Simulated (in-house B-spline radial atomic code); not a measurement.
Ra⁵⁺. Computed with a B-spline radial atomic code. Model: all-electron spherical atom, spin shells full or empty, radial basis limit, no spin-orbit coupling, Breit or QED, empty-state partial waves extrapolated as (l+1/2)^-4, RPA, G0W0 and static COHSEX of the highest shell as one setting changes (uncorrelated shells keep exact exchange).

Without the two-electron picture change, core correlation of heavy ions comes too large.

Given: element Ra; charge 5; filled core Xe; hamiltonian one-electron scalar X2C; mean-field start PBE; highest l of empty states 9; nuclear rms radius 5.7211 fm; highest mean-field shell 6p up.

Shell: 4f 7 7, 5d 5 5, 6s 1 1, 6p 3 0 (electrons up and down).

| lowest nl shells left uncorrelated | RPA correlation energy (hartree) | G0W0 level (eV) | G0W0 minus most complete (meV) | COHSEX level (eV) | linearised minus solved G0W0 (meV) |
| --- | --- | --- | --- | --- | --- |
| 0 | -7.5892 | -68.943 | 0 | -71.095 | -21.6 |
| 1 | ? | ? | ? | ? | ? |
| 2 | -7.0975 | -68.942 | 0.3 | -71.095 | -21.6 |
| 3 | -6.4581 | -68.942 | 1 | -71.093 | -21.5 |
| 4 | -6.2546 | -68.942 | 0.7 | -71.094 | -21.5 |
| 5 | -5.6208 | -68.946 | -3 | -71.103 | -21.6 |
| 6 | -4.5582 | -68.938 | 4.4 | -71.086 | -21.5 |
| 7 | -4.3697 | -68.942 | 0.4 | -71.092 | -21.5 |
| 8 | -3.7991 | -68.968 | -25.4 | -71.15 | -21.8 |
| 9 | -2.8193 | -68.944 | -1.5 | -71.108 | -21.6 |
| 10 | -1.4116 | -68.852 | 90.5 | -70.935 | -20.8 |
| 11 | -1.2779 | -68.854 | 88.9 | -70.942 | -20.8 |
| 12 | -0.86801 | -68.844 | 98.4 | -70.924 | -21.1 |
| 13 | ? | ? | ? | ? | ? |
| 14 | -0.061696 | -68.548 | 394.6 | -69.978 | -18.9 |

Q: What follows for lowest nl shells left uncorrelated = 13?

A: RPA correlation energy -0.15816 hartree; G0W0 level -68.462 eV; G0W0 minus most complete 480.3 meV; COHSEX level -70.206 eV; linearised minus solved G0W0 -19.9 meV.

Q: What follows for lowest nl shells left uncorrelated = 1?

A: RPA correlation energy -7.3192 hartree; G0W0 level -68.942 eV; G0W0 minus most complete 0.3 meV; COHSEX level -71.095 eV; linearised minus solved G0W0 -21.6 meV.

Timing: 15 timed runs behind this needed 1.3 to 8.5 s of wall time each (median 4.6 s), on one thread of Arm Neoverse V1. The hosts were shared with other jobs.
